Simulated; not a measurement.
Compare A (`C[SiH]1[BH][AlH]1`) with its isomer B (`[CH3][Al]1[BH][SiH2]1`).

Program: an electronic-structure code. Geometries: PBE0-D4/def2-TZVP. ΔE: electronic, gas phase. CCSD(T)/CBS adds triple-zeta CCSD(T) − MP2 to the extrapolated MP2 energy (def2 sets, frozen cores). DFT in def2-TZVPP. Close contacts that the SMILES don't draw, and that count in the energies: H···Al 1.92 Å in `[CH3][Al]1[BH][SiH2]1`.

Task: Which is lower in electronic energy at CCSD(T)/CBS, and by how much? (An estimate is asked.)

Result: The calculation gave: B, by 10.3 kcal/mol.

Task: Give E(B) − E(A) in kcal/mol with MP2/def2-TZVPP, LDA (SPW92), HF/def2-TZVPP, PBE-D4, r2SCAN-D4, BLYP-D4, PBE0-D4. (An estimate is asked.)

Result: Computed: MP2/def2-TZVPP -10.4, LDA (SPW92) -9.7, HF/def2-TZVPP -10.4, PBE-D4 -9.5, r2SCAN-D4 -11.0, BLYP-D4 -8.9, PBE0-D4 -9.9. None reverses the order clearly.

Task: Does the order hold for the free energy at 298.15 K (harmonic terms from PBE0-D4)? (An estimate is asked.)

Result: the program gave: Yes: G(B) − G(A) = -10.5 kcal/mol. Modes under 60 cm⁻¹, often nearly free rotors, make the harmonic entropy too high.

Largest T1 diagnostic: 0.014.

Leaving LDA and LC-ωPBE aside and taking each functional with its dispersion term where it has one, the values, not all of them listed here, spread over 2.4 kcal/mol, from r2SCANh-D4 to revPBE-D4. The D4 term adds +1.1 kcal/mol with B3LYP and +0.5 kcal/mol with PBE0; it sums over pairs of atoms, weighted by their polarisabilities, and B3LYP, whose exchange is more repulsive, gets the larger term.

B3LYP here is the variant with VWN-RPA as its local correlation; programs differ in this.

Wall times of runs on species here (10 atoms): revPBE-D4/def2-TZVPP single point (2 runs), 3 to 3.3 s each; PBE-D4/def2-TZVPP single point (2 runs), 3.8 to 4.3 s each; PBE0-D4/def2-TZVPP single point (2 runs), 4.4 to 4.9 s each; r2SCAN-D4/def2-TZVPP single point (2 runs), 7.5 to 8.5 s each; PBE0-D4/def2-TZVP relaxation (2 runs), 48 to 80 s each; PBE0-D4/def2-TZVP vibrational analysis (2 runs), 2.9 to 3 min each. They ran on 2 threads of Arm Neoverse V1. The hosts were shared, so the times are rough. The program was a development build.
